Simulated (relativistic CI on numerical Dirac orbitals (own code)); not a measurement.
**Level scheme of Ra XXXV**

These numbers are calculated, not measured: Dirac-Coulomb-Breit CI, separate exchange-only KLI orbitals for each configuration, QED by a radiative potential, unscaled Slater integrals (own radial code, finite nucleus).

Configuration list (outside the closed core [Ar] 3d10 4p6 4d10): 4s2.4f8, 4s2.4f7.5s, 4s2.4f6.5s2, 4s.4f9, 4f10, 4f9.5s. Levels of other configurations are missing.

The lowest level is 4s2.4f8 7F_6, with 46 % of that term; Hund's rules for 4s2.4f8 give 7F with J = 6, in agreement.

```tsv
No.	Configuration	Term	J	E (cm⁻¹)	%	Lifetime (s)
1	4s2.4f8	7F	6	0.0	46	
2	4s2.4f8	5D	4	16375.4	32	8.68e+03
3	4s2.4f8	7F	5	44004.4	64	2.87e-04
4	4s2.4f8	5D	2	44428.8	25	2.16e+02
5	4s2.4f8	7F	3	56978.4	49	2.74e-04
6	4s2.4f8	7F	0	66749.7	40	3.42e+02
7	4s2.4f8	7F	6	67806.2	26	1.24e-04
8	4s2.4f8	7F	1	71755.3	52	5.44e-04
9	4s2.4f8	7F	4	89163.4	24	1.30e-04
10	4s2.4f8	5L	10	92901.9	47	
11	4s2.4f8	3I	7	98502.4	23	3.79e-04
12	4s2.4f8	5H	5	108899.0	25	1.38e-04
13	4s2.4f8	3K	8	109367.5	29	4.52e-02
14	4s2.4f8	7F	4	110262.5	40	6.36e-05
15	4s2.4f8	5L	9	113981.5	38	6.03e-03
16	4s2.4f8	5G	3	116219.4	28	1.79e-04
17	4s2.4f8	7F	2	120761.1	47	7.11e-05
18	4s2.4f8	3H	6	121477.6	18	4.10e-04
19	4s2.4f8	5G	5	125159.0	24	1.01e-04
20	4s2.4f8	5G	2	127573.4	45	1.56e-04
21	4s2.4f8	3I	7	133728.0	25	1.62e-03
22	4s2.4f8	3H	6	137139.5	23	6.96e-05
23	4s2.4f8	5F	4	143460.5	29	5.97e-04
24	4s2.4f8	7F	0	143731.6	37	5.03e-05
25	4s2.4f8	3H	5	145312.5	23	8.04e-05
26	4s2.4f8	5D	3	145747.4	32	2.65e-04
27	4s2.4f8	5P	2	150341.4	28	4.14e-04
28	4s2.4f8	3H	4	153812.1	34	6.10e-04
29	4s2.4f8	5H	7	153825.6	41	1.56e-04
30	4s2.4f8	5G	6	156088.4	33	6.07e-04
31	4s2.4f8	3K	8	156440.3	30	1.82e-03
32	4s2.4f8	3P	2	161481.5	30	1.36e-04
33	4s2.4f8	5L	8	162620.1	38	2.13e-04
34	4s2.4f8	5L	10	163033.3	34	1.45e-04
35	4s2.4f8	5F	1	164321.1	43	7.99e-05
36	4s2.4f8	5L	9	165113.9	41	1.71e-04
37	4s2.4f8	3G	5	167266.3	19	2.71e-04
38	4s2.4f8	5G	4	170458.9	29	7.32e-05
39	4s2.4f8	5H	6	171990.0	45	1.12e-04
40	4s2.4f8	3D	3	174030.6	25	6.18e-05
41	4s2.4f8	5I	5	177695.1	26	7.37e-05
42	4s2.4f8	3O	12	181628.1	71	1.16e+02
43	4s2.4f8	3O	11	182835.0	51	6.19e-04
44	4s2.4f8	5H	3	183205.2	47	1.15e-04
45	4s2.4f8	5G	4	183212.6	21	6.97e-05
```

Energies count from the lowest computed level; lifetimes are radiative, by E1, M1, E2, M2 decay to levels of this space only; some are left blank where a channel outside the calculation adds to the decay or the decay crosses a small, uncertain gap.

The mean weight of the leading LS term, summed over parents, in these 45 levels is 35 %, and that of the leading jj configuration (from the same eigenvectors) 69 %, so jj coupling describes them better and the LS labels are nominal.

At this charge energies of transitions that change n are usually good to better than 1 %, and those within a shell (Δn = 0) to a few per cent. Terms inside the open d or f shell come out 10 to 20 % too wide with unscaled integrals.

LS names give the leading component of a level, which can be under half, so a name can repeat, a term be missing and a line seem to break the LS rules.

Timing: the calculation behind this needed 1.5 s of wall time on one thread (processor not recorded).
